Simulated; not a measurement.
Problem. The mean radii <r> (bohr) of the occupied orbitals of an atom or ion are listed with their occupations. All-electron calculation, scalar-relativistic Kohn-Sham, LDA (Slater exchange, Perdew-Wang correlation), spin-unpolarised, spherical densities, finite nucleus; Fermi nuclear charge, rms radius of each element as measured or else 0.836 A^(1/3) + 0.57 fm. Program: a radial shooting solver on a logarithmic mesh with Libxc functionals.

| orbital | occ. | <r> |
|---|---|---|
| 1s | 2 | 0.01405 |

Name the element and its charge.

Solution. Z = 90, thorium, charge +88: Th88+ in [He]. The 1s radius gives Z: for a bare nucleus <r> = (2 gamma + 1)/(2Z) with gamma = sqrt(1 - (Z/c)^2), 0.01393 bohr for Z = 90, and screening makes it slightly larger (0.01405 here). The occupations add up to 2, and the charge is Z minus that.

The calculation behind this took 0.03 s (wall time) on one thread (processor not recorded).
